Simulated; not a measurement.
Consider the ligand exchange at the Si–O bond: `O[SiH2]OC(O)F` + `CN[SiH2]O` → `CN([SiH2]O)[SiH2]O` + `OC(O)F`.

Program: an electronic-structure code. Geometries: PBE0-D4/def2-TZVP. ΔE: electronic, gas phase. CCSD(T)/CBS is the MP2 limit (def2-TZVPP, def2-QZVPP) plus CCSD(T) − MP2 in def2-TZVPP, frozen cores. DFT in def2-TZVPP. B3LYP here is the variant with VWN-RPA as its local correlation; programs differ in this. Each species was taken in one conformer, which may not be the lowest.

```json
{"level": "PBE-D4", "ΔE (kJ/mol)": "39.9"}
{"level": "r2SCAN-D4", "ΔE (kJ/mol)": "45.0"}
{"level": "PBE0-D4", "ΔE (kJ/mol)": "39.6"}
{"level": "ωB97M-V", "ΔE (kJ/mol)": "44.9"}
{"level": "B3LYP", "ΔE (kJ/mol)": "55.1"}
{"level": "SCS-MP2/def2-TZVPP", "ΔE (kJ/mol)": "45.4"}
{"level": "CCSD/def2-TZVPP", "ΔE (kJ/mol)": "44.7"}
{"level": "MP2/def2-QZVPP", "ΔE (kJ/mol)": "42.5"}
```

Q: What does CCSD(T)/CBS give? (Best estimate.)

A: Computed: +43.3 kJ/mol. The listed levels differ from it by -3.4, 1.7, -3.7, 1.6, 11.8, 2.1, 1.4, -0.8 kJ/mol.

Largest T1 diagnostic among the species: 0.012.

The D4 term adds −9.7 kJ/mol with B3LYP and −5.2 kJ/mol with PBE0; it sums over pairs of atoms, weighted by their polarisabilities, and B3LYP, whose exchange is more repulsive, gets the larger term. In def2-TZVPP, CCSD(T) changes the Hartree–Fock value by −17.7 kJ/mol (the triples alone add −2.4 kJ/mol) and MP2 changes it by −18.4 kJ/mol.

CCSD(T)/CBS has its own doubt, a few kJ/mol and more with outer-core shells, so smaller differences from it don't rank the levels.

Wall-clock times of runs on species here (7 to 15 atoms): PBE-D4/def2-TZVPP single point (4 runs), 1.8 to 14 s each on 2 to 4 threads, plus one NVIDIA H100 GPU for one of the runs; CCSD(T)/def2-TZVPP single point (4 runs), 17 s to 5.9 min each on 2 to 4 threads, plus one NVIDIA H100 GPU for one of the runs. They ran on various AMD EPYC and Arm Neoverse processors. The hosts and some GPUs were shared, and the program was a development build.
